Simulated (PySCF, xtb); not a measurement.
C₃H₆BN₃, SMILES B(N)(N)/N=C/C#C.

GFN2-xTB in xtb at its own geometry gives an orbital gap of 2.47 eV and a dipole moment of 0.92 D.

The structure is a stationary point at B3LYP-D3(BJ)/def2-SVP. The structure was generated by enumeration; whether it is a known compound was not checked. Other conformers were not sampled.

**Question.** What does PBE/def2-TZVP (PySCF) give? (The exact figures need the calculation; the answer reports its results.)

**Answer.** gap 3.21 eV (levels -5.53 and -2.31 eV), dipole 1.55 D.
